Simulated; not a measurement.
Input for the program:
Input:
```yaml
crystal:
  periodic: [false, false, false]
  atoms:
    - {symbol: As, position_ang: [0.00000000, 0.00000000, 0.00000000]}
basis:
  gaussian:
    orbitals: 3-21G.json
hamiltonian:
  xc: b3lyp
magnetization: {spin_polarized: true, initial_magnetization: 3}
```
The basis file holds 3-21G in the JSON format of the Basis Set Exchange.

Question: What does this run give for the <S^2>, number of basis functions, total energy?

Answer: 
* **<S^2>**: 3.750
* **number of basis functions**: 23
* **total energy**: -2225.100562 Ha
